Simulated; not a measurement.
Neutral calcium, configuration [Ne] 3s2 3p5 4s2 4p1 (not the ground configuration).

Calculated with a radial shooting solver on a logarithmic mesh with Libxc functionals: non-relativistic Kohn-Sham, PBE, spin-unpolarised, spherical densities, point nucleus.

Energy parts (eV):
total: -18401.721
kinetic: 18383.699
electron-nucleus: -43414.702
Hartree: 7592.842
exchange-correlation: -963.561

Orbitals (lengths in bohr, moments of r in powers of bohr; <r^-3> diverges for s and p1/2; r(max) is where P^2 peaks; r(90%) holds 90 % of the orbital's charge):
orbital	occ.	eigenvalue (eV)	r(max)	r(90%)	<r^-3>
1s	2	-3939.229	0.05081	0.138	-
2s	2	-421.2232	0.3020	0.570	-
2p	6	-345.1076	0.2474	0.541	183.4
3s	2	-54.6101	0.9891	1.69	-
3p	5	-35.5550	1.031	1.87	20.75
4s	2	-5.5790	3.040	5.21	-
4p	1	-2.5094	3.695	6.73	1.496

The highest occupied level is 4p at -2.509 eV. The electron density at the nucleus is 5332 e/bohr^3. Summed over all electrons, <r^2> = 64.10 bohr^2, which gives a Langevin (diamagnetic) susceptibility term of -50.8 x 10^-6 cm^3/mol. Virial ratio -V/T = 2.00098. The density falls to 0.001 e/bohr^3 at r = 5.30 bohr.

Cost: the calculation behind this needed 0.1 s on one thread (processor not recorded).
